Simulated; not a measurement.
Reaction (substitution at a C–Si bond): `N[SiH2]CS[SiH3]` + `C=N` → `C=NCS[SiH3]` + `N[SiH3]`

Gas-phase electronic energies from the program, PBE0-D4/def2-TZVP geometries. CBS: MP2 limit from def2 TZ/QZ plus the TZ coupled-cluster correction, frozen cores. This one scheme is used for every species. Functionals use def2-TZVPP. Each species was taken in one conformer, which may not be the lowest.

```json
{"species": "`N[SiH2]CS[SiH3]`", "r2SCAN energy (Eh)": "-1075.43149"}
{"species": "`C=N`", "r2SCAN energy (Eh)": "-94.60833"}
{"species": "`C=NCS[SiH3]`", "r2SCAN energy (Eh)": "-822.78195"}
{"species": "`N[SiH3]`", "r2SCAN energy (Eh)": "-347.23951"}
```

Task: Work out ΔE.

Result: ΔE = (-822.78195) + (-347.23951) − (-1075.43149) − (-94.60833) = 0.01836 Eh = +11.5 kcal/mol. CCSD(T)/CBS gives +12.5 kcal/mol.

Largest T1 diagnostic among the species: 0.012.

In def2-TZVPP, CCSD(T) changes the Hartree–Fock value by +0.8 kcal/mol (the triples alone add −0.2 kcal/mol) and MP2 changes it by +0.7 kcal/mol. From PBE to PBE0 (25 % exact exchange), in def2-TZVPP and without D4, ΔE moves by +0.7 kcal/mol.

Wall times of runs on species here: PBE0-D4/def2-TZVP relaxation (4 runs), 4 to 69 s each. They ran on 2 to 4 threads of various AMD EPYC, Arm Neoverse and Intel Xeon processors (where recorded), plus one NVIDIA H100 GPU for one of the runs. Some shared hosts and GPUs; development build.
